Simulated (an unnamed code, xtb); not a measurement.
Final energies of B2F4, multiplicity 1 in kcal/mol relative to the start "direct bond, ends staggered", each level at its own relaxed geometry (xtb for GFN2-xTB, else the unnamed code in def2-TZVP; the unnamed code runs restricted). Saddle points were followed down their imaginary modes. A star marks a level that ends at another structure (bonds, symmetry or shape) than PBE-D3(BJ). These are local relaxations, not a global search.

The structure taken as zero, at PBE-D3(BJ)/def2-TZVP:

```xyz
6

B      0.0000     0.0000    -0.8607
B      0.0000     0.0000     0.8607
F      1.1346     0.0000    -1.5577
F     -1.1346     0.0000    -1.5577
F      0.0000     1.1346     1.5577
F      0.0000    -1.1346     1.5577
```
Charge 0, spin multiplicity 1.

Some of these ends are very flat (a mode under 20 cm⁻¹), so their symmetry is not resolved and earns no star.

```json
[
 {"start": "two intended bridges, planar ring", "ends at PBE-D3(BJ) as": "planar, 5 bonds (2 B with 3 neighbours, 4 F with 1 neighbour) FB(F)B(F)F (D2h); against the zero: another conformation, F–B–B–F torsions 0/180° against 90°", "GFN2-xTB": "57.4*", "PBE-D3(BJ)": "0.1"},
 {"start": "three ligands on one centre, atom B1", "ends at PBE-D3(BJ) as": "network as at the start; three-dimensional, 5 bonds (1 B with 2 neighbours, 1 B with 4 neighbours, 4 F with 1 neighbour) (C3v)", "GFN2-xTB": "0.0*", "PBE-D3(BJ)": "45.8"},
 {"start": "direct bond, ends staggered", "ends at PBE-D3(BJ) as": "network as at the start; three-dimensional, 5 bonds (2 B with 3 neighbours, 4 F with 1 neighbour) FB(F)B(F)F (D2d)", "GFN2-xTB": "0.0", "PBE-D3(BJ)": "0.0"}
]
```

* two intended bridges, planar ring, GFN2-xTB: complex of BF3 + BF (closest contact B···F 2.3 Å) (C3v).
* three ligands on one centre, atom B1, GFN2-xTB: three-dimensional, 5 bonds (2 B with 3 neighbours, 4 F with 1 neighbour) FB(F)B(F)F (D2d); the bonds of the zero, against which: nearly the same geometry.

These singlets are restricted; the higher structures may have open shells.
